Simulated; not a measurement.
The numbers below are computed, except where a source is named.
Cr I, 24 electrons, occupied as [Ar] 3d5 4s1. Code: a radial shooting solver on a logarithmic mesh with Libxc functionals. Model: scalar-relativistic Kohn-Sham, B86b exchange with PBE correlation, spin-polarised, spherical densities, point nucleus; open shells are filled with parallel spins first.

Local quantities along the radius. ELF = 1/(1 + alpha^2) is the electron localisation function; alpha = (tau - tau_W)/tau_unif compares the Pauli kinetic energy density with that of the uniform gas (summed over spins). tau is taken from the large components.

```
   r/bohr * ELF (the largest magnitude, 1, reaches the edge; | marks zero)
 0.002743 |                                                      *
 0.003601 |                                                      *
 0.004726 |                                                      *
 0.006203 |                                                      *
 0.008142 |                                                      *
  0.01077 |                                                      *
  0.01414 |                                                      *
  0.01856 |                                                      *
  0.02436 |                                                      *
  0.03198 |                                                     *
  0.04198 |                                                    *
   0.0551 |                                              *
  0.07232 |                            *
  0.09492 |               *
   0.1246 |                   *
   0.1649 |                                    *
   0.2164 |                                            *
    0.284 |                                          *
   0.3728 |                    *
   0.4894 |        *
   0.6423 |                             *
   0.8431 |                                           *
    1.107 |                                        *
    1.453 |                           *
    1.907 |               *
    2.503 |                *
    3.311 |                     *
    4.346 |                     *
    5.705 |            *
    7.488 |  *
    9.829 *
```

On this mesh the ELF has minima near r = 0.11, 0.49, 2.2 bohr, which separate the shells, and maxima near 0.25 (0.83), 0.84 (0.80), 3.8 (0.41).

Time and hardware: the calculation behind this needed 0.15 s (wall time) on one thread (processor not recorded).
